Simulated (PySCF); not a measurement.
**How the method moves the HOMO and LUMO of `C#[C][GeH2][PH][GeH3]`**

Compound: C₂H₇Ge₂P.
Numbering: `[CH:1]#[C:2][GeH2:3][PH:4][GeH3:5]` (hydrogens: H6 on C1; H7, H8 on Ge3; H9 on P4; H10, H11, H12 on Ge5)

Structure used (PBE0-D3(BJ)/def2-SVP), in Å, numbered top down from 1:
```xyz
12
C2H7Ge2P angstrom
C      2.046    1.770   -0.872
C      1.783    0.607   -0.627
Ge     1.278   -1.176   -0.194
P     -0.537   -1.236    1.256
Ge    -1.763    0.482    0.268
H      2.282    2.797   -1.086
H      0.892   -1.899   -1.494
H      2.471   -1.877    0.474
H      0.085   -0.391    2.226
H     -3.115    0.558    1.000
H     -1.054    1.843    0.345
H     -2.008    0.101   -1.202
```

Basis pcSseg-1 throughout (PySCF), one geometry. One conformer (not necessarily the lowest) at the PBE0-D3(BJ)/def2-SVP geometry, without solvent, vibrations or thermal averaging. The calculation is non-relativistic, for germanium too.

Problem. How do the orbital energies, the gap and the dipole change with the method?

Solution. 
| method | kind | HOMO (eV) | LUMO (eV) | gap (eV) | μ (D) | SCF cycles |
| --- | --- | --- | --- | --- | --- | --- |
| BLYP | GGA | -6.16 | -1.13 | 5.03 | 0.86 | 14 |
| B97-D | GGA | -6.30 | -1.21 | 5.10 | 0.94 | 14 |
| PBE | GGA | -6.35 | -1.30 | 5.06 | 0.97 | 14 |
| OPBE | GGA | -6.35 | -1.16 | 5.20 | 1.11 | 13 |
| KT3 | GGA | -6.39 | -1.24 | 5.15 | 0.93 | 13 |
| KT2 | GGA | -6.41 | -1.37 | 5.04 | 0.93 | 13 |
| LDA | LDA | -6.46 | -1.53 | 4.93 | 0.96 | 14 |
| BP86 | GGA | -6.46 | -1.41 | 5.05 | 0.96 | 14 |
| B3LYP | global hybrid | -7.18 | -0.61 | 6.57 | 0.95 | 12 |
| B97-2 | global hybrid | -7.19 | -0.46 | 6.73 | 1.07 | 12 |
| PBE0 | global hybrid | -7.42 | -0.44 | 6.98 | 1.09 | 12 |
| mPW1PW91 | global hybrid | -7.45 | -0.45 | 7.00 | 1.08 | 12 |
| BHandHLYP | global hybrid | -8.32 | 0.57 | 8.89 | 1.06 | 12 |
| CAM-B3LYP | range-separated hybrid | -8.61 | 0.66 | 9.27 | 1.02 | 12 |
| wB97X-D | range-separated hybrid | -9.18 | 1.25 | 10.44 | 1.17 | 12 |
| HF | Hartree–Fock | -9.78 | 2.99 | 12.77 | 1.30 | 11 |
| LC-wPBE | range-separated hybrid | -9.95 | 1.73 | 11.68 | 1.22 | 12 |

The HOMO spans 3.78 eV, from BLYP down to LC-wPBE, and the gap runs from 4.93 eV (LDA) to 12.77 eV (HF). Over the methods BLYP (0 %), B97-D (0 %), PBE (0 %), OPBE (0 %), KT3 (0 %), KT2 (0 %), LDA (0 %), BP86 (0 %), B3LYP (20 %), B97-2 (21 %), PBE0 (25 %), mPW1PW91 (25 %), BHandHLYP (50 %), HF (100 %), a straight line through the gap against the share of exact exchange rises by 0.77 eV for each 10 % (correlation coefficient 1.000). The dipole ranges from 0.86 D (BLYP) to 1.30 D (HF). This basis has no diffuse functions.

Cost: 17 timed runs behind this (inputs of 12 atoms) took 14 to 41 s of wall time each (median 29 s), on one thread of Arm Neoverse V1. Of these: HF/pcSseg-1 NMR shielding, 14 s; BHandHLYP/pcSseg-1 NMR shielding, 25 s; LDA/pcSseg-1 NMR shielding, 26 s; BP86/pcSseg-1 NMR shielding, 30 s; PBE/pcSseg-1 NMR shielding, 30 s; LC-wPBE/pcSseg-1 NMR shielding, 41 s. This isn't a like-for-like benchmark. The hosts were shared with other jobs.
